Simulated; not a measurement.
Reactions of ClFH$_{3}$NOSi (`N[Si](O)(F)Cl`).

Program: an electronic-structure code. Geometries: PBE0-D4/def2-TZVP. ΔE: electronic, gas phase. CBS: MP2 limit from def2 TZ/QZ plus the TZ coupled-cluster correction, frozen cores. This one scheme is used for every species. Double bonds are as drawn, so ΔE can hold a change between cis and trans. Each species was taken in one conformer, which may not be the lowest.

(1) Order these by ΔE at CCSD(T)/CBS, lowest first. (Estimate.)
A. `N[Si](O)(F)Cl` + `C=C(C)F` → `N[Si](O)(F)F` + `C=C(C)Cl`
B. `N[Si](O)(F)Cl` + `COCOC` → `CO[Si](N)(F)Cl` + `COCO`
C. `N[Si](O)(F)Cl` + `ClBCCl` → `N[SiH](F)Cl` + `OB(Cl)CCl`
D. `N[Si](O)(F)Cl` + NH₃ → `N[Si](N)(F)Cl` + H₂O
E. `N[Si](O)(F)Cl` + `CC[SiH](F)[SiH3]` → `CC[Si](N)(O)F` + `F[SiH]([SiH3])Cl`
F. `N[Si](O)(F)Cl` + `O/C=C(\O)F` → `O[Si](O)(F)Cl` + `N/C=C(\O)F`

Largest T1 diagnostic: 0.012, for `O/C=C(\O)F`.

Results:

(1) A (-68.3 kJ/mol), F (-58.1 kJ/mol), C (-34.4 kJ/mol), E (-1.8 kJ/mol), B (+12.1 kJ/mol), D (+36.0 kJ/mol).

Wall-clock times of runs on species here: PBE0-D4/def2-TZVP vibrational analysis (16 runs), 0.8 s to 4.4 min each. They ran on 2 to 4 threads of various AMD EPYC, Arm Neoverse and Intel Xeon processors (where recorded). Some shared hosts; development build.
